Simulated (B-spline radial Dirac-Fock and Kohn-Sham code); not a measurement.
The L3-M23M23 Auger spectrum of No¹⁴⁺

System: the No¹⁴⁺ ion in the configuration [Xe] 4f14 5d10 5f7 6s2 6p1.

Input of the calculation (task.json; shells as n, l, electrons):

```json
{"items": [{
  "Z": 102,
  "q": 14,
  "cfg": [[1, 0, 2], [2, 0, 2], [2, 1, 6], [3, 0, 2], [3, 1, 6], [3, 2, 10], [4, 0, 2], [4, 1, 6], [4, 2, 10], [4, 3, 14], [5, 0, 2], [5, 1, 6], [5, 2, 10], [5, 3, 7], [6, 0, 2], [6, 1, 1]],
  "A": 259,
  "rrms": 5.8989,
  "do": ["binding", "quiet", "double"]
}]}
```

Launch: `python xray_run.py task.json out`

Model: Dirac-Fock ΔSCF + Breit + QED. Program: a radial B-spline solver. The two-hole levels come from diagonalising the Coulomb interaction among the jj configurations; intensities are independent-particle Coulomb rates. Kinetic energies are from the vacuum level. The model has no electron correlation. Open outer shells are spectators and are not coupled to the holes.

| kinetic energy (eV) | J | leading jj holes (weight) | leading LS term (weight) | intensity (%) |
| --- | --- | --- | --- | --- |
| 6939.5 | 0 | M2M2 (1.00) | ³P0 (0.66) | 0.1 |
| 8485.1 | 2 | M2M3 (1.00) | ¹D2 (0.67) | 34.3 |
| 8498.7 | 1 | M2M3 (1.00) | ³P1 (1.00) | 14.9 |
| 10000.0 | 0 | M3M3 (1.00) | ¹S0 (0.66) | 12.0 |
| 10027.9 | 2 | M3M3 (1.00) | ³P2 (0.67) | 38.7 |

The strongest line, by its leading LS label ³P2, lies at 10027.9 eV. The mean weight of the leading component is 1.00 in jj and 0.73 in LS coupling, so jj labels describe these levels better.
